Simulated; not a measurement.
Reaction (formal exchange of groups at the Al–Sn bond): `[CH3][AlH][SnH2][SiH3]` + `C#COCF` → `C#C[O][AlH][CH3]` + `F[CH2][SnH2][SiH3]`

Calculated with an electronic-structure code (gas phase, PBE0-D4/def2-TZVP geometries, no zero-point term in ΔE). CCSD(T)/CBS adds triple-zeta CCSD(T) − MP2 to the extrapolated MP2 energy (def2 sets, frozen cores). Functionals use def2-TZVPP. def2 core potentials past Kr. For Sn outer-core shells are correlated without core-valence functions, which leaves a few kJ/mol of doubt a bond. One conformer a species, not always the lowest.

`[CH3][AlH][SnH2][SiH3]`:

Z-matrix (Å, degrees):
```
C
Al 1 1.951
H 1 1.096 2 110.3
H 1 1.092 2 113.7 3 121.6
H 1 1.096 2 110.2 3 -117.0
Sn 2 2.663 1 120.9 3 -122.5
H 2 1.592 1 119.5 3 57.6
Si 6 2.567 2 113.0 1 -0.5
H 6 1.716 2 111.8 1 120.7
H 6 1.716 2 111.9 1 -121.7
H 8 1.488 6 112.4 2 -179.9
H 8 1.489 6 109.9 2 59.4
H 8 1.489 6 110.1 2 -59.2
```

`C#COCF`:

Cartesian coordinates in Å:
```
C 1.412 0.575 -1.440
C 0.456 0.032 -0.962
O -0.579 -0.561 -0.459
C -0.783 -0.282 0.920
F -1.881 -0.967 1.277
H 2.255 1.048 -1.883
H 0.077 -0.636 1.495
H -0.957 0.790 1.052
```

`C#C[O][AlH][CH3]`:

Cartesian coordinates in Å:
```
C -2.739 -0.316 0.024
C -1.672 -0.867 0.049
O -0.543 -1.473 0.078
Al 1.076 -0.864 0.044
C 1.331 1.050 -0.058
H -3.688 0.160 0.001
H 2.140 -2.023 0.102
H 0.822 1.551 0.772
H 0.889 1.448 -0.977
H 2.384 1.336 -0.035
```

`F[CH2][SnH2][SiH3]`:

```xyz
11

F     1.913    0.237   -1.383
C     1.113    1.273   -0.925
Sn   -0.055    0.600    0.782
Si   -1.069   -1.691    0.253
H     1.759    2.111   -0.651
H     0.455    1.586   -1.739
H    -1.265    1.778    1.074
H     0.968    0.539    2.151
H    -1.973   -2.120    1.353
H    -1.853   -1.612   -1.007
H     0.008   -2.701    0.092
```

```csv
level,ΔE (kJ/mol)
r2SCAN-D4,-132.3
r2SCAN,-132.2
MP2/def2-QZVPP,-141.0
MP2/CBS(def2),-141.6
```

**Question.** What does CCSD(T)/CBS give? (Estimate.)

**Answer.** The program gave: -134.9 kJ/mol. The listed levels differ from it by 2.6, 2.7, -6.1, -6.7 kJ/mol.

Largest T1 diagnostic among the species: 0.013.

CCSD(T)/CBS has its own doubt, a few kJ/mol and more with outer-core shells, so smaller differences from it don't rank the levels.

Wall times of runs on species here (8 to 13 atoms): PBE0-D4/def2-TZVPP single point (4 runs), 2.8 to 4.6 s each on 2 to 4 threads; r2SCAN-D4/def2-TZVPP single point (4 runs), 4.8 to 7.5 s each on 2 to 4 threads; MP2/def2-QZVPP single point (4 runs), 21 to 43 s each on 2 to 4 threads; PBE0-D4/def2-TZVP relaxation (4 runs), 28 to 51 s each on 2 to 4 threads; PBE0-D4/def2-TZVP vibrational analysis (2 runs), 1.8 to 3.7 min each on 2 threads; CCSD(T)/def2-TZVPP single point (4 runs), 1.7 to 9.4 min each on 2 to 4 threads. They ran on Arm Neoverse V1 or Arm Neoverse V2. The hosts were shared, so the times are rough. The program was a development build.
